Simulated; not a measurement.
`[F][Zn][O][SiH3]` + H₂ → `[F][ZnH]` + `O[SiH3]` at 400 K and 1 bar (hydrogenolysis of a Zn–O bond).

Gas-phase electronic energies from the program, PBE0-D4/def2-TZVP geometries. CCSD(T)/CBS is the MP2 limit (def2-TZVPP, def2-QZVPP) plus CCSD(T) − MP2 in def2-TZVPP, frozen cores. This one scheme is used for every species. Scalar relativity is left out up to krypton. Each species was taken in one conformer, which may not be the lowest.

```tsv
species	CCSD(T)/CBS energy (Eh)	H − E (kJ/mol)	S (J/(mol·K))
`[F][Zn][O][SiH3]`	-2244.31866	110.6	377.1
H₂	-1.17544	38.0	139.0
`[F][ZnH]`	-1878.79355	36.6	246.9
`O[SiH3]`	-366.69042	120.0	276.4
```

H − E and S are ideal-gas, rigid-rotor, harmonic terms from PBE0-D4/def2-TZVP, for one conformer and one mirror image of each species. The MP2-based limit puts H₂ 0.8 mEh under its directly extrapolated value; such offsets cancel only in part. 1 Eh = 2625.50 kJ/mol, R = 8.31446 J/(mol·K).

Task: By hand: ΔE, ΔH, ΔS and ΔG.

Result: ΔE = (-1878.79355) + (-366.69042) − (-2244.31866) − (-1.17544) = 0.01013 Eh = 26.6 kJ/mol. Δ(H − E) = 36.6 + 120.0 − 110.6 − 38.0 = 8.0, so ΔH = 34.6 kJ/mol. ΔS = 246.9 + 276.4 − 377.1 − 139.0 = 7.2 J/(mol·K). ΔG = 34.6 − 400 × (7.2)/1000 = 31.7 kJ/mol.

Task: By hand: the equilibrium constant, and the temperature at which ΔG would vanish if ΔH and ΔS stayed fixed.

Result: log₁₀ K = −ΔG/(RT ln 10) = -4.1. ΔG = 0 at ΔH/ΔS = 4806 K, far beyond where these terms or the molecules hold.

The number of gas molecules stays the same, so ΔS is small and ΔH decides. A doubt of 5 kJ/mol in ΔE shifts log₁₀ K by 0.7 here. Other conformers and mirror images would add mixing entropy, several J/(mol·K) or more a flexible species. Modes under 60 cm⁻¹, often nearly free rotors, make the harmonic entropy too high. These are equilibria of isolated gas molecules and say nothing of rates. Largest T1 diagnostic: 0.018 (customary marks: 0.02 for closed shells, 0.045 for open ones).

Wall times of runs on species here (2 to 7 atoms): CCSD(T)/def2-QZVPP single point, 0.15 s on 2 threads; PBE0-D4/def2-TZVPP single point (4 runs), 0.05 to 2.9 s each on 2 to 4 threads; CCSD(T)/def2-TZVPP single point (2 runs), 0.1 to 5.5 s each on 2 threads; MP2/def2-QZVPP single point, 4.3 s on 2 threads; PBE0-D4/def2-TZVP relaxation (4 runs), 0.15 to 35 s each on 2 to 4 threads; PBE0-D4/def2-TZVP vibrational analysis (4 runs), 0.15 to 75 s each on 2 to 4 threads. The processor was AMD EPYC 7R13 (where recorded). Some hosts were shared, and the program was a development build.
